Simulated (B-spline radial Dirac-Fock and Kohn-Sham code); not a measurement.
**Electron momentum distribution of Pa³⁷⁺: Compton profiles**

System: Pa³⁷⁺, [Kr] 4d10 4f8.

These are calculated numbers from a radial B-spline solver; the model is the impulse approximation on Dirac-Fock orbitals of the configuration average with a finite nucleus. pz is in atomic units of momentum; subshell profiles are per electron, for a selection of subshells; open shells are spread over both j values by their weights.

```
  pz  J total  J 2p1/2   J 3s1/2   J 3p1/2   J 4f7/2
   0    2.324   0.0130    0.0590    0.0344    0.0433
0.54    2.319   0.0130    0.0587    0.0344    0.0433
0.76    2.314   0.0130    0.0584    0.0344    0.0433
 1.1    2.303   0.0130    0.0578    0.0344    0.0433
 1.5    2.284   0.0130    0.0568    0.0344    0.0433
 2.1    2.244   0.0130    0.0547    0.0344    0.0433
 2.9    2.168   0.0130    0.0511    0.0342    0.0433
 4.1    2.004   0.0130    0.0444    0.0338    0.0430
 5.8    1.689   0.0130    0.0336    0.0324    0.0411
 8.1    1.234   0.0129    0.0202    0.0286    0.0337
  11   0.8118   0.0127   0.00953    0.0215    0.0206
  16   0.4447   0.0120   0.00466   0.00939   0.00620
  22   0.2422   0.0105   0.00433   0.00264   0.00127
  31   0.1112  0.00752   0.00199   0.00127  0.000131
  44  0.04480  0.00390  0.000314   0.00105  7.70e-06
  62  0.01735  0.00142  0.000143  0.000443    < 1e-6
```

J(0) = 2.324. The 4d5/2 subshell gives the largest part, 15 %.

Mean momentum ⟨p⟩ by subshell (a.u.): 1s1/2 109, 2s1/2 38.8, 2p1/2 50.3, 2p3/2 40.8, 3s1/2 19.3, 3p1/2 23.0, 3p3/2 20.2, 3d3/2 24.2, 3d5/2 23.3, 4s1/2 10.8, 4p1/2 12.1, 4p3/2 11.1, 4d3/2 12.5, 4d5/2 12.1, 4f5/2 13.5, 4f7/2 13.3.
